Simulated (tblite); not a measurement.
Record of a relaxation.

Species: C₅H₉B.
Bonds: C1–B2, B2–C3, C3–C4 (double), C4–C5 (double), C5–C6. Hydrogens: H7, H8, H9 on C1; H10 on B2; H11 on C3; H12 on C5; H13, H14, H15 on C6.

Computed with GFN2-xTB (tblite), gas phase: L-BFGS steps from a force-field or distance-geometry start until the largest atomic force falls under 0.01 eV/Å. 12 of its 162 geometries are shown.

Step 0: E = -446.8262 eV, largest atomic force 2.671 eV/Å
```
atom  x, y, z in Å  |  force x, y, z in eV/Å
C1     -2.724   -0.229    0.080   -0.008   0.650  -0.123
B2     -1.558    0.621   -0.575   -0.003  -0.321   0.095
C3     -0.442   -0.195   -1.302   -0.605   0.841   0.323
C4      0.617   -0.432   -0.618    1.106  -0.896   0.729
C5      1.688   -0.668    0.104   -1.771   1.035  -1.711
C6      2.711    0.398    0.046    1.234   1.067   1.351
H7     -3.409   -0.496   -0.757    0.165   0.162   0.851
H8     -2.359   -1.171    0.526   -0.366   0.572  -0.162
H9     -3.214    0.430    0.831   -0.134  -1.003  -0.487
H10    -1.467    1.789   -0.397   -0.045  -0.293  -0.171
H11    -0.488   -0.549   -2.297   -0.217  -0.212  -0.880
H12     1.728   -1.573    0.637    0.542  -0.608   0.705
H13     3.379    0.207    0.938   -0.221   0.580  -1.127
H14     3.281    0.442   -0.902   -0.129  -0.322   0.607
H15     2.251    1.433    0.158    0.452  -1.251  -0.001
```

Step 15: E = -447.2165 eV, largest atomic force 0.097 eV/Å
```
atom  x, y, z in Å  |  force x, y, z in eV/Å
C1     -2.761   -0.197    0.078   -0.031  -0.060   0.029
B2     -1.576    0.599   -0.570   -0.054   0.022   0.029
C3     -0.451   -0.189   -1.308   -0.021   0.066  -0.068
C4      0.640   -0.508   -0.685    0.007   0.011   0.091
C5      1.687   -0.639    0.071    0.050   0.023   0.005
C6      2.769    0.407    0.093    0.049   0.023  -0.023
H7     -3.472   -0.490   -0.694   -0.013   0.005  -0.026
H8     -2.405   -1.125    0.520   -0.043  -0.065   0.031
H9     -3.319    0.347    0.834   -0.009   0.055  -0.007
H10    -1.488    1.764   -0.476   -0.059   0.051  -0.030
H11    -0.586   -0.467   -2.346    0.000  -0.061  -0.019
H12     1.840   -1.520    0.679    0.001  -0.042  -0.058
H13     3.445    0.241    0.926    0.035  -0.004   0.016
H14     3.341    0.384   -0.835    0.069  -0.012   0.030
H15     2.331    1.401    0.185    0.018  -0.011  -0.002
```

Step 29: E = -447.2710 eV, largest atomic force 0.074 eV/Å
```
atom  x, y, z in Å  |  force x, y, z in eV/Å
C1     -2.877   -0.229    0.101    0.025   0.000  -0.007
B2     -1.697    0.566   -0.562   -0.003   0.006  -0.045
C3     -0.462   -0.146   -1.199   -0.016   0.015   0.032
C4      0.687   -0.378   -0.642   -0.050   0.028   0.028
C5      1.797   -0.587   -0.001   -0.050  -0.032   0.044
C6      2.932    0.392    0.104   -0.024  -0.001  -0.017
H7     -3.577   -0.482   -0.700   -0.025  -0.011   0.043
H8     -2.589   -1.166    0.570    0.023  -0.021  -0.021
H9     -3.433    0.363    0.825   -0.014  -0.031  -0.017
H10    -1.791    1.731   -0.672    0.028   0.025  -0.018
H11    -0.595   -0.436   -2.241    0.031   0.051   0.017
H12     1.940   -1.538    0.496    0.039  -0.057   0.015
H13     3.507    0.200    1.008   -0.012   0.024  -0.022
H14     3.601    0.308   -0.752    0.032  -0.030  -0.009
H15     2.551    1.411    0.136    0.016   0.033  -0.024
```

Step 44: E = -447.2976 eV, largest atomic force 0.245 eV/Å
```
atom  x, y, z in Å  |  force x, y, z in eV/Å
C1     -2.898   -0.255    0.088    0.064  -0.014   0.028
B2     -1.755    0.598   -0.580   -0.093   0.078   0.005
C3     -0.447   -0.044   -1.110   -0.037  -0.004  -0.053
C4      0.667   -0.360   -0.527    0.168  -0.119   0.133
C5      1.808   -0.617    0.042   -0.050   0.024  -0.049
C6      2.949    0.363    0.085   -0.025  -0.031  -0.017
H7     -3.634   -0.521   -0.677    0.068   0.068   0.060
H8     -2.550   -1.189    0.523   -0.013   0.005   0.010
H9     -3.437    0.304    0.852   -0.002  -0.046  -0.048
H10    -1.933    1.743   -0.792   -0.027  -0.043  -0.005
H11    -0.501   -0.230   -2.183    0.006   0.001  -0.049
H12     2.007   -1.589    0.479   -0.077   0.049  -0.056
H13     3.486    0.282    1.028   -0.016   0.017   0.012
H14     3.652    0.142   -0.724   -0.036   0.071   0.076
H15     2.582    1.382   -0.031    0.069  -0.056  -0.046
```

Step 59: E = -447.3145 eV, largest atomic force 0.135 eV/Å
```
atom  x, y, z in Å  |  force x, y, z in eV/Å
C1     -2.845   -0.262    0.140   -0.031  -0.026  -0.017
B2     -1.767    0.625   -0.583   -0.044  -0.101  -0.078
C3     -0.448    0.019   -1.124    0.051  -0.016  -0.030
C4      0.644   -0.355   -0.526   -0.035   0.005  -0.017
C5      1.786   -0.628    0.023    0.066  -0.021   0.004
C6      2.932    0.342    0.092   -0.010  -0.021   0.022
H7     -3.575   -0.511   -0.635   -0.049  -0.023  -0.001
H8     -2.487   -1.206    0.541    0.079   0.045   0.030
H9     -3.409    0.252    0.915    0.061   0.049   0.005
H10    -2.039    1.719   -0.907   -0.032   0.074   0.042
H11    -0.453   -0.106   -2.208   -0.051   0.025   0.002
H12     1.979   -1.610    0.434   -0.020  -0.046  -0.015
H13     3.373    0.336    1.088   -0.015   0.057  -0.014
H14     3.705    0.047   -0.621   -0.002   0.010   0.035
H15     2.598    1.347   -0.157    0.033  -0.011   0.032
```

Step 73: E = -447.3995 eV, largest atomic force 0.173 eV/Å
```
atom  x, y, z in Å  |  force x, y, z in eV/Å
C1     -2.547   -0.253    0.281   -0.014  -0.044  -0.032
B2     -1.763    0.647   -0.749   -0.128  -0.061   0.026
C3     -0.472    0.119   -1.420   -0.043   0.107   0.027
C4      0.573   -0.357   -0.804    0.097   0.000   0.116
C5      1.635   -0.689   -0.136    0.001  -0.005   0.005
C6      2.730    0.286    0.217    0.006  -0.123  -0.003
H7     -3.401   -0.708   -0.231    0.076   0.102   0.015
H8     -1.950   -1.079    0.664   -0.008   0.068   0.091
H9     -2.968    0.305    1.118    0.072  -0.043  -0.053
H10    -2.203    1.689   -1.073    0.022  -0.075  -0.037
H11    -0.425    0.178   -2.502    0.012  -0.003  -0.107
H12     1.765   -1.716    0.187    0.075   0.062  -0.028
H13     2.718    0.518    1.286   -0.060  -0.016  -0.116
H14     3.712   -0.137   -0.015   -0.167   0.039  -0.023
H15     2.592    1.204   -0.352    0.060  -0.008   0.119
```

Step 88: E = -447.4592 eV, largest atomic force 0.124 eV/Å
```
atom  x, y, z in Å  |  force x, y, z in eV/Å
C1     -2.297   -0.206    0.409    0.044   0.026  -0.035
B2     -1.817    0.561   -0.880   -0.026  -0.024  -0.035
C3     -0.493    0.222   -1.597    0.022  -0.092   0.028
C4      0.549   -0.294   -0.994   -0.054   0.054  -0.024
C5      1.582   -0.702   -0.326   -0.044   0.052   0.035
C6      2.568    0.224    0.336    0.051   0.000   0.087
H7     -3.187   -0.777    0.141   -0.004  -0.030   0.058
H8     -1.571   -0.899    0.823    0.028  -0.007  -0.017
H9     -2.607    0.470    1.204   -0.017   0.029  -0.015
H10    -2.519    1.378   -1.348    0.005   0.012  -0.015
H11    -0.402    0.425   -2.661    0.023   0.046   0.023
H12     1.750   -1.761   -0.184   -0.008   0.010  -0.032
H13     2.190    0.532    1.313    0.014  -0.030  -0.012
H14     3.515   -0.291    0.489   -0.001   0.073  -0.053
H15     2.734    1.126   -0.253   -0.035  -0.119   0.006
```

Step 102: E = -447.4776 eV, largest atomic force 0.055 eV/Å
```
atom  x, y, z in Å  |  force x, y, z in eV/Å
C1     -2.142   -0.155    0.454   -0.013  -0.013   0.024
B2     -1.879    0.440   -0.978    0.022  -0.001  -0.017
C3     -0.510    0.288   -1.673    0.026  -0.017  -0.010
C4      0.542   -0.222   -1.083   -0.048   0.023  -0.012
C5      1.552   -0.690   -0.421   -0.018   0.004   0.008
C6      2.455    0.164    0.430    0.005   0.001   0.024
H7     -3.018   -0.802    0.452    0.002  -0.012  -0.010
H8     -1.308   -0.722    0.862   -0.004   0.010   0.001
H9     -2.377    0.644    1.158    0.012   0.011   0.003
H10    -2.733    1.028   -1.527   -0.014  -0.004  -0.010
H11    -0.384    0.633   -2.696   -0.002   0.007   0.000
H12     1.768   -1.750   -0.455   -0.002   0.005   0.008
H13     1.929    0.485    1.329   -0.003  -0.001   0.027
H14     3.337   -0.392    0.730    0.038  -0.028  -0.020
H15     2.766    1.056   -0.109   -0.001   0.016  -0.016
```

Step 117: E = -447.4844 eV, largest atomic force 0.054 eV/Å
```
atom  x, y, z in Å  |  force x, y, z in eV/Å
C1     -2.183   -0.156    0.446    0.016   0.005  -0.034
B2     -1.899    0.408   -0.997   -0.020   0.032   0.006
C3     -0.511    0.308   -1.664   -0.014  -0.006   0.013
C4      0.545   -0.163   -1.050   -0.033  -0.004  -0.008
C5      1.544   -0.647   -0.384    0.043  -0.002  -0.023
C6      2.516    0.164    0.432   -0.026  -0.047   0.002
H7     -3.058   -0.806    0.442    0.003   0.010   0.010
H8     -1.358   -0.707    0.890    0.026   0.015  -0.006
H9     -2.432    0.668    1.116   -0.003  -0.016   0.013
H10    -2.775    0.929   -1.579    0.003   0.007  -0.036
H11    -0.383    0.630   -2.695   -0.008  -0.016   0.033
H12     1.711   -1.717   -0.412    0.021   0.012   0.027
H13     2.094    0.388    1.413    0.001  -0.001  -0.011
H14     3.436   -0.396    0.578    0.029   0.014  -0.010
H15     2.748    1.105   -0.062   -0.039  -0.002   0.024
```

Step 132: E = -447.5068 eV, largest atomic force 0.159 eV/Å
```
atom  x, y, z in Å  |  force x, y, z in eV/Å
C1     -2.119   -0.078    0.439   -0.032  -0.096   0.005
B2     -1.901    0.399   -1.045   -0.028   0.015   0.039
C3     -0.513    0.281   -1.702    0.050  -0.087  -0.043
C4      0.528   -0.183   -1.057   -0.027   0.019   0.020
C5      1.486   -0.657   -0.324    0.048   0.013  -0.045
C6      2.478    0.161    0.452   -0.075   0.037  -0.108
H7     -2.935   -0.801    0.484    0.013   0.046   0.041
H8     -1.240   -0.542    0.880   -0.022   0.030   0.009
H9     -2.415    0.747    1.087   -0.031   0.018  -0.030
H10    -2.808    0.805   -1.672    0.027   0.027   0.022
H11    -0.387    0.527   -2.751    0.035   0.026  -0.008
H12     1.627   -1.729   -0.268   -0.011  -0.028  -0.016
H13     2.284    0.071    1.518   -0.022  -0.011   0.115
H14     3.482   -0.201    0.259    0.148  -0.058  -0.012
H15     2.428    1.208    0.172   -0.073   0.049   0.011
```

Step 146: E = -447.5210 eV, largest atomic force 0.039 eV/Å
```
atom  x, y, z in Å  |  force x, y, z in eV/Å
C1     -2.152   -0.074    0.435   -0.002   0.031  -0.004
B2     -1.882    0.414   -1.037    0.002   0.013  -0.024
C3     -0.509    0.188   -1.703   -0.007   0.025   0.001
C4      0.530   -0.254   -1.040    0.007  -0.011  -0.014
C5      1.511   -0.685   -0.314   -0.001   0.004  -0.012
C6      2.476    0.184    0.439    0.018  -0.001  -0.001
H7     -2.965   -0.799    0.457   -0.025  -0.009  -0.010
H8     -1.289   -0.532    0.912   -0.001   0.005   0.014
H9     -2.482    0.756    1.057   -0.007   0.002   0.030
H10    -2.729    0.966   -1.636    0.009  -0.036   0.007
H11    -0.370    0.416   -2.756    0.009   0.001   0.014
H12     1.684   -1.752   -0.238    0.006  -0.020   0.006
H13     2.393   -0.004    1.510   -0.006   0.001  -0.016
H14     3.496   -0.053    0.135    0.014   0.030   0.008
H15     2.284    1.238    0.251   -0.017  -0.035   0.000
```

Step 161: E = -447.5264 eV, largest atomic force 0.010 eV/Å
```
atom  x, y, z in Å  |  force x, y, z in eV/Å
C1     -2.157   -0.027    0.451   -0.001  -0.001   0.002
B2     -1.894    0.357   -1.052    0.001   0.001   0.000
C3     -0.500    0.197   -1.692    0.001   0.001  -0.001
C4      0.543   -0.259   -1.044    0.003  -0.001   0.001
C5      1.540   -0.702   -0.346   -0.001   0.000   0.002
C6      2.471    0.167    0.450    0.001  -0.001   0.004
H7     -2.959   -0.762    0.525    0.001   0.001   0.001
H8     -1.288   -0.429    0.967   -0.001   0.002  -0.002
H9     -2.505    0.842    1.010    0.001  -0.003  -0.002
H10    -2.774    0.782   -1.703    0.000   0.000  -0.001
H11    -0.350    0.470   -2.733   -0.001  -0.002   0.002
H12     1.748   -1.765   -0.322   -0.002   0.005   0.001
H13     2.428   -0.109    1.504    0.004   0.001  -0.009
H14     3.497    0.032    0.107   -0.009   0.003   0.000
H15     2.198    1.214    0.349    0.004  -0.006   0.003
```

Q: Summarise the path.

A: The energy falls by 16.15 kcal/mol from step 0 to step 161; nine tenths of that is first reached at step 87. It rises by more than 0.2 meV at steps 68 and 82. The largest force goes from 2.671 to 0.010 eV/Å. Among the bonds C6–H15 changes most, from 1.138 to 1.087 Å; the atoms move by 1.022 Å rms after alignment.

The cost below is that of the whole relaxation. On one thread, Arm Neoverse N1 (aarch64), shared host with 64 logical CPUs at a one-minute load of 63, this took 1.3 s.
